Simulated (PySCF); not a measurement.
# C2H8ClFGeOSi

C2H8ClFGeOSi is a molecule drawn to mimic a surface site (built as: C site whose three back bonds go to CH2SiH3, OGeH3, F; end group Cl), neutral, singlet. The structure, one conformer, was relaxed in the gas phase by PBE0-D3(BJ)/def2-SVP. No frequency run checks that it is a minimum.

SMILES: FC(Cl)(C[SiH3])[O][GeH3]

```xyz
15

C     0.440   -0.642   -0.226
C     0.823    0.427   -1.216
Si   -0.573    1.682   -1.512
O    -0.045   -0.120    0.905
Ge   -0.443   -1.138    2.369
F    -0.468   -1.488   -0.788
Cl    1.898   -1.717    0.140
H     1.700    0.968   -0.831
H     1.114   -0.052   -2.162
H    -0.204    2.495   -2.711
H    -0.721    2.597   -0.343
H    -1.867    0.988   -1.775
H    -1.586   -0.338    3.000
H    -0.877   -2.532    1.907
H     0.807   -1.159    3.255
```
Atom numbers follow the order of the file, from 1.

Shieldings: GIAO PBE0/pcSseg-1. Shifts are against computed references at the same level: C TMS (σ 184.4 ppm), H TMS (σ 31.27 ppm), Si TMS (σ 352.0 ppm). Core levels by delta-SCF with SCAN, pcX-2 on the ionised atom and pcseg-1 elsewhere, spin-free X2C (2p3/2 is the spin-free 2p value less a third of a first-order spin-orbit splitting); from the vacuum level, for chosen atoms.

(1) Give the shieldings and core levels atom by atom.

(2) Which of C1, C2 holds its core electrons tightest, and by how much against the loosest?

(3) By CAM-B3LYP/def2-SVPD (TDDFT singlets, Tamm-Dancoff triplets, ionisation by delta-SCF), where does absorption start, and what does vertical ionisation take?

## Answers

(1) 
| atoms | bonded to | σ (ppm) | δ (ppm) | core level (eV) |
| --- | --- | --- | --- | --- |
| C1 | 1 C + 1 Cl + 1 F + 1 O | 50.5 | 134.0 | 1s 295.91 |
| C2 | 1 C + 1 Si + 2 H | 153.4 | 31.0 | 1s 290.72 |
| Si3 | 1 C + 3 H | 422.2 | -70.2 | - |
| O4 | 1 C + 1 Ge | 191.3 | - | 1s 538.58 |
| Ge5 | 1 O + 3 H | 1423.1 | - | - |
| F6 | 1 C | 218.2 | - | 1s 692.76 |
| Cl7 | 1 C | 540.6 | - | 2p3/2 205.52 |
| H8 | 1 C | 29.33 | 1.94 | - |
| H9 | 1 C | 29.37 | 1.90 | - |
| H10 H11 H12 | 1 Si | 27.41 | 3.85 | - |
| H13 H14 H15 | 1 Ge | 26.05 | 5.22 | - |

Values are those of this one static structure, with the three H of a rotating XH3 group averaged; atoms that internal rotation interchanges would show their mean in an NMR spectrum.

(2) C1 (bonded to 1 C + 1 Cl + 1 F + 1 O), by 5.18 eV over C2 (bonded to 1 C + 1 Si + 2 H).

(3) The lowest singlet lies at 7.06 eV (f 0.004), the strongest of the first 6 at 8.28 eV (f 0.057), the lowest triplet at 6.44 eV; vertical ionisation takes 10.83 eV.

Shieldings and excitations lack spin-orbit coupling, which matters at and next to atoms heavier than Zn.

Time and hardware: 3 timed runs behind this (inputs of 15 atoms) needed 38 s to 7.9 min of wall time each, on one thread of Arm Neoverse V2. Of these: PBE0/pcSseg-1 NMR shielding, 38 s; TDDFT CAM-B3LYP/def2-SVPD, 7.9 min. The times give a sense of scale, and aren't a controlled comparison. The hosts were shared with other jobs.
